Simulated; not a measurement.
Someone meant to run CCSD/cc-pVDZ run with an electronic-structure code on CH3S (SMILES C[S-]), charge -1, singlet, at a GFN2-xTB geometry (a gas-phase anion, which may not be bound at this level).

Input for the program:
Input:
```yaml
crystal:
  periodic: [false, false, false]
  atoms:
    - {symbol: C, position_ang: [-0.03158867, 1.10849493, 0.00618882]}
    - {symbol: S, position_ang: [0.01982142, -0.69556393, -0.00388339]}
    - {symbol: H, position_ang: [-1.06837494, 1.46368151, -0.03291479]}
    - {symbol: H, position_ang: [0.43481506, 1.50121040, 0.91770101]}
    - {symbol: H, position_ang: [0.50594923, 1.51316136, -0.85978488]}
basis:
  gaussian:
  orbitals: cc-pVDZ
total_charge: -1
magnetization: {spin_polarized: false}
correlation: {method: ccsd}
```

What the program printed (banner, timings and long lists left out):

```
Error: YAML parse error: error: line 10 column 11: `gaussian:` is empty; name the basis at `orbitals`, or remove the key
  --> <input>:10:11
   |
 8 |     - {symbol: H, position_ang: [0.50594923, 1.51316136, -0.85978488]}
 9 | basis:
10 |   gaussian:
   |           ^ `gaussian:` is empty; name the basis at `orbitals`, or remove the key
11 |   orbitals: cc-pVDZ
12 | total_charge: -1
   |
```

Task: Diagnose this run.

Result: The block under gaussian lost its indent. The program stops before any SCF cycle: `Error: YAML parse error: error: line 10 column 11: 'gaussian:' is empty; name the basis at 'orbitals', or remove the key`. Mend: indent orbitals under gaussian.
```diff
   gaussian:
-  orbitals: cc-pVDZ
+    orbitals: cc-pVDZ
 total_charge: -1
```
The mended run converges to -437.44141 Eh.
